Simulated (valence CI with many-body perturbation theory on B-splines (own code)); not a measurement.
Results of a calculation; reference values are marked as such.
**No LXII: magnetic and hyperfine properties of the levels**

Level of theory: valence CI with perturbative core correlation (CI+MBPT): five valence electrons over a frozen Dirac-Fock core [Kr], radial functions for each j: 7 s, 7 p, 8 d, 6 f, 4 g, 1 h, with the one-electron correlation potential Σ1 (screened to all orders), the two-electron term Σ2, the three-electron term Σ3, Breit, model QED; selected single and double excitations, second order for the rest (own B-spline code, finite nucleus).

The last digits are not significant, and no measured levels were compared; by estimate large intervals hold to a few tenths of a per cent, small ones and those within an open d or f shell to about a per cent. The list stops below the first excitations out of the core. Only levels of the ground parity were solved; by the run's estimate the other parity begins above the list, which can be wrong where configurations are misplaced.

A/g_I is the dipole constant over the nuclear g factor μ/I (μ in nuclear magnetons, uniformly magnetised nucleus), B/Q the quadrupole constant per barn. Both hold the static response of the core; the bare values leave it out. Large factors of s and p1/2 electrons are usually good to 5 to 10 %; those of open d and f shells near neutrality can be off by tens of per cent, and small factors of p3/2, d and f electrons come from cancelling terms and can be off by a factor of two or in sign, in half-filled shells by more. B is blank for J = 1/2, where it vanishes, and for nearly pure S terms. Energies count from the lowest level.

Levels are named by their leading jj configuration (3d3/2^4 stands for four electrons in 3d with j = 3/2), which in mixed levels can hold well under half, so a name can repeat and another be missing. Letters in brackets count levels of one name in rising energy.

```tsv
Level	E (cm⁻¹)	g	A/g_I (MHz)	A/g_I bare	B/Q (MHz/b)	B/Q bare
(4d3/2^4 4d5/2) J=5/2	0	1.223	34200	36100	77100	73900
(4d3/2^3 4d5/2^2) J=5/2 [a]	720250	1.316	17300	19900	23100	21800
(4d3/2^3 4d5/2^2) J=7/2 [a]	775430	1.169	38500	39900	89800	86800
(4d3/2^3 4d5/2^2) J=3/2 [a]	784870	1.108	53600	54600	68300	66000
(4d3/2^3 4d5/2^2) J=11/2	786430	1.088	53400	54100	-14700	-15100
(4d3/2^3 4d5/2^2) J=9/2	812300	1.126	46700	47800	85900	82800
(4d3/2^3 4d5/2^2) J=5/2 [b]	832040	1.118	48600	49600	-9070	-8620
(4d3/2^3 4d5/2^2) J=7/2 [b]	850950	1.053	59600	60100	-101000	-97900
(4d3/2^3 4d5/2^2) J=1/2	856420	1.693	-35200	-29400		
(4d3/2^3 4d5/2^2) J=3/2 [b]	945940	0.811	96400	95000	-97200	-94000
(4d3/2^2 4d5/2^3) J=5/2 [a]	1488400	1.345	8710	11400	2510	2450
(4d3/2^2 4d5/2^3) J=7/2 [a]	1534800	1.208	32600	34300	-1450	-1410
(4d3/2^2 4d5/2^3) J=11/2	1540700	1.094	51400	52200	618	631
(4d3/2^2 4d5/2^3) J=9/2 [a]	1548400	1.142	43600	44700	-3970	-3850
(4d3/2^2 4d5/2^3) J=13/2	1569600	1.067	56000	56600	-18.2	13.0
(4d3/2^2 4d5/2^3) J=1/2 [a]	1570000	0.403	167000	162000		
(4d3/2^2 4d5/2^3) J=3/2 [a]	1579600	1.155	42000	43200	98.7	39.9
(4d3/2^2 4d5/2^3) J=5/2 [b]	1583000	1.019	63900	64000	-4060	-3870
(4d3/2^2 4d5/2^3) J=9/2 [b]	1612700	1.101	50400	51200	856	833
(4d3/2^2 4d5/2^3) J=7/2 [b]	1623200	0.982	70100	70000	-2310	-2220
(4d3/2^2 4d5/2^3) J=3/2 [b]	1630300	0.866	88800	87800	4460	4400
(4d3/2^2 4d5/2^3) J=5/2 [c]	1630800	1.052	58400	58800	3100	2930
(4d3/2^2 4d5/2^3) J=1/2 [b]	1662600	1.733	-52100	-46400		
(4d3/2^2 4d5/2^3) J=7/2 [c]	1666600	1.026	63000	63200	2030	1950
(4d3/2^2 4d5/2^3) J=9/2 [c]	1708800	1.102	50200	51100	11400	11000
```

Cost: the calculation behind this took 3 min of wall time on one thread of Arm Neoverse V2. The host was shared with other jobs.
